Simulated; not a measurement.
System: BNH3 (charge -1, singlet). 
Structure (B3LYP-D3(BJ)/def2-TZVP minimum search):
```xyz
5

B     -0.9147    -0.1015    -0.0247
N      0.5224    -0.0641     0.0104
H     -1.2697     1.0982     0.0032
H      1.1200     0.7668     0.0496
H      1.0669    -0.9088    -0.0023
```
Charge -1, spin multiplicity 1.

Basis-set convergence of Hartree-Fock and CCSD correlation energies (hartree) with the program. Frozen core in correlated methods unless marked; unrestricted references for open shells; no spin-orbit coupling. No relativistic terms.

| basis | functions | E(HF) | E(corr, CCSD) |
|---|---|---|---|
| aug-cc-pVDZ | 73 | -80.81040 | -0.31668 |
| aug-cc-pVTZ | 161 | ___ | ___ |

Some entries are withheld; supply them.


- aug-cc-pVTZ, E(HF): -80.83038
- aug-cc-pVTZ, E(corr, CCSD): -0.36545
